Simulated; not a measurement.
Stepwise reaction of `S[SiH2]S` with methanol, as a gas-phase model of exchange steps in deposition or etching. ΔE in kJ/mol; ΔG adds harmonic PBE0-D4 terms to CCSD(T)/CBS, at 1 bar.

Computed with an electronic-structure code on PBE0-D4/def2-TZVP structures; ΔE is electronic, products minus reactants. CCSD(T)/CBS adds triple-zeta CCSD(T) − MP2 to the extrapolated MP2 energy (def2 sets, frozen cores). This one scheme is used for every species. DFT in def2-TZVPP. B3LYP here is the variant with VWN-RPA as its local correlation; programs differ in this. Each species was taken in one conformer, which may not be the lowest.

```csv
step,reaction,PBE-D4,B3LYP-D4,ωB97M-V,CCSD(T)/CBS,ΔG(500 K)
1,`S[SiH2]S` + CH₃OH → `CO[SiH2]S` + H₂S,-24.8,-39.2,-38.2,-36.5,-41.3
```

(1) Give the row of step 2, `CO[SiH2]S` + CH₃OH → `CO[SiH2]OC` + H₂S. (Best estimate.)

(2) By hand: ΔE of the 2 steps together at CCSD(T)/CBS.

Results:

(1) The calculation gave: 
```csv
step,reaction,PBE-D4,B3LYP-D4,ωB97M-V,CCSD(T)/CBS,ΔG(500 K)
2,`CO[SiH2]S` + CH₃OH → `CO[SiH2]OC` + H₂S,-38.9,-53.8,-51.8,-50.8,-49.9
```

(2) (-36.5) + (-50.8) = -87.3 kJ/mol, or -43.6 kJ/mol a step.

In ΔE each step is lower than the one before. All are downhill at CCSD(T)/CBS. ΔG lies between -49.9 and -41.3 kJ/mol a step. PBE-D4 differs from CCSD(T)/CBS by 11.7 to 11.9 kJ/mol a step. Isolated molecules leave out the surface, adducts and barriers. Largest T1 diagnostic: 0.011.

Wall times of runs on species here (3 to 13 atoms): PBE-D4/def2-TZVPP single point (5 runs), 0.2 to 3.3 s each on 2 to 4 threads; PBE0-D4/def2-TZVP vibrational analysis (5 runs), 2.9 s to 3.4 min each on 2 to 4 threads, plus one NVIDIA H100 GPU for one of the runs. They ran on AMD EPYC 7R13 or Intel Xeon Platinum 8259CL (where recorded). Some hosts and some GPUs were shared, so the times are rough. The program was a development build.
